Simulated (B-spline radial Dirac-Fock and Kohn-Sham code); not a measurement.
Level of theory: multi-electron Dirac-Fock with separately optimised hole states, Breit and Lamb-shift corrections added in first order; a radial atomic solver. Free neutral atoms.

**Question.** Order these X-ray lines by photon energy, lowest first.
A. Rn Lγ6
B. Cm Lγ1
C. Bk Lℓ
D. Pu Lη
E. Am Lβ4
F. Am Lγ1

**Answer.** C (12880.6 eV), D (16325.8 eV), A (17281.0 eV), E (18063.8 eV), F (22062.4 eV), B (22727.7 eV).

Values without a named source are computed, but for edge energies of neutral atoms, which are taken from tables.
